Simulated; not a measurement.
Species: a nucleus of charge 101.3 with 100 electrons. Configuration: [Rn] 5f14.

Calculated with a radial shooting solver on a logarithmic mesh with Libxc functionals: scalar-relativistic Kohn-Sham, PBEsol, spin-polarised, spherical densities, finite nucleus; Fermi nuclear charge, rms radius 5.9 fm (estimated from 0.836 A^(1/3) + 0.57 fm).

Energy parts (hartree):
total: -35877.9221
kinetic: 44150.1406
electron-nucleus: -92635.3348
Hartree: 13163.2905
exchange-correlation: -556.0184

Orbitals (lengths in bohr, moments of r in powers of bohr; <r^-3> diverges for s and p1/2; r(max) is where P^2 peaks; r(90%) holds 90 % of the orbital's charge):
orbital  occ.  eigenvalue (hartree)    r(max)  r(90%)  <r^-3>   <1/r>
1s          2             -5412.381  0.006736  0.0220       -   147.6
2s          2             -1051.621   0.04134  0.0774       -   34.87
2p          6             -840.2930   0.03646  0.0777   72390   27.37
3s          2             -273.4580    0.1179   0.188       -   12.71
3p          6             -216.0482    0.1232   0.201   18250   10.64
3d         10             -173.4443    0.1013   0.190    1837   9.748
4s          2             -73.42830    0.2614   0.391       -   5.574
4p          6             -54.75196    0.2843   0.431    5046   4.761
4d         10             -38.51994    0.2868   0.455   471.6   4.291
4f         14             -22.23605    0.2446   0.456   109.2   3.952
5s          2             -17.03563    0.5302   0.779       -   2.590
5p          6             -11.01538    0.5952   0.893    1319   2.189
5d         10              -5.42622    0.6627    1.05   103.6   1.838
5f         14              -0.39778    0.8014    1.82   12.08   1.233
6s          2              -2.49659     1.114    1.76       -   1.081
6p          6              -1.16433     1.378    2.34   181.1  0.8077

The highest occupied level is 5f at -10.824 eV. The density falls to 0.001 e/bohr^3 at r = 3.62 bohr. Summed over all electrons, <r^2> = 55.58 bohr^2, which gives a Langevin (diamagnetic) susceptibility term of -44 x 10^-6 cm^3/mol. The electron density at the nucleus is 1.534e+07 e/bohr^3 (large components only).

Cost: the run behind this took 0.38 s of wall time on one thread (processor not recorded).
